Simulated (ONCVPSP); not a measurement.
## Ac (Z = 89): ONCV pseudisation with PBE, scalar-relativistic reference atom.

actinium, optimised norm-conserving Vanderbilt (ONCV), made with ONCVPSP 4.0.1 (PBE, scalar-relativistic). Core [Xe] 4f14 5d10, reference 6s2 6p6 6d1 7s2. Waves: 6s+7s: rc 2.20 bohr, ncon 4, nbas 9, qcut 4.4 1/bohr, 2 projectors; 6p: rc 3.20 bohr, ncon 4, nbas 8, qcut 5.3 1/bohr, 3 projectors, debl 1.3 Ha; 6d: rc 3.10 bohr, ncon 4, nbas 7, qcut 3.7 1/bohr, 2 projectors, debl 0.4 Ha; f scattering state at 0.19 Ha: rc 2.95 bohr, ncon 5, nbas 8, qcut 3.5 1/bohr, 2 projectors, debl 3.8 Ha. Local part: polynomial inside 1.80 bohr (lpopt 5, dvloc0 3 Ha). Core correction: Teter function, fcfact 1.5, rcfact 1.3.

In the f channel the program set the typed energies aside and used 0.001, 3.801 Ha.

Q: Estimate the cutoffs (Ha) at which the residual kinetic energy of the hardest occupied pseudo-wave falls to 1 and 0.1 mHa per electron.

A: 8.6 Ha and 19 Ha. The cutoffs count occupied waves only; projector 2 of the f channel, the hardest unoccupied one, needs 42 Ha at the loose tolerance.

Q: Does the potential have ghost states?

A: Ghosts flagged at negative energy: f at -299.8 eV; GHOST(+) flagged for s at 96.4 eV, f at 342.5 eV. A true bound ghost makes a file unfit for plane-wave use.

Its largest configuration-test error is -16 meV (6s2 6p6 6d2 7s0). 1 of 4 tests not solved or not reliable.

Timing: the ONCVPSP run behind this took 6.2 s (wall time) on one thread (processor not recorded).
